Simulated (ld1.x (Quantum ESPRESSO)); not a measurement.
Scattering properties, RRKJ potential for B

* Element: B (Z = 5)
* Generator: ld1.x (Quantum ESPRESSO) 7.5
* Type: norm-conserving RRKJ (Kleinman–Bylander form)
* Functional: PBE
* Relativity: non-relativistic
* Frozen core: [He]
* Valence charge: 3
* Reference configuration: 2s2 2p1
* Partial waves: 2p (bound): rc 3.80 bohr; 2s (bound): rc 1.40 bohr
* Local potential: the s channel
* Core correction: Bessel-smoothed model core inside 1.40 bohr

The phase is arctan(r·u′/u) with u = r·R(r), unwrapped; energies in Ry, scanned from -3 to 5 Ry. A pole is an energy at which the radial function vanishes at the test radius. The pseudo phase is shifted by a multiple of π to meet the all-electron one at the reference energy, and phase errors are pseudo minus all-electron; the curves can meet again beyond the range given. Levels narrower than the energy grid can be missing from the lists of poles.

**Question.** For each channel, where are the poles, and over which energies does the pseudopotential scatter like the atom?

**Answer.**

| channel | radius (bohr) | reference energy (Ry) | poles, all-electron | poles, pseudo | unbroken range about the reference energy with phases within 0.05 rad | phase error 1 Ry above the reference energy (rad) |
| --- | --- | --- | --- | --- | --- | --- |
| s | 4.09 | -0.69 | -0.63, 1.56 | -0.63, 1.55, 4.91 | below 2.8 | -0.006 |
| p | 4.09 | -0.27 | -0.16, 1.70, 4.79 | -0.16, 2.15 | below 0.3 | +0.591 |

Phases in the s channel:

```
E (Ry)  all-electron  pseudo
 -3.00         1.424   1.424
 -2.52         1.409   1.409
 -2.04         1.387   1.387
 -1.56         1.353   1.353
 -1.08         1.272   1.271
 -0.60        -1.642  -1.642
 -0.12        -1.950  -1.951
  0.36        -2.839  -2.847
  0.84        -4.413  -4.417
  1.32        -4.654  -4.657
  1.80        -4.759  -4.762
  2.28        -4.860  -4.867
  2.76        -5.096  -5.138
  3.24        -6.955  -7.137
  3.72        -7.644  -7.669
  4.20        -7.766  -7.778
  4.68        -7.824  -7.834
```

Run time: the calculation behind this took 0.79 s (wall time) on one thread (processor not recorded).
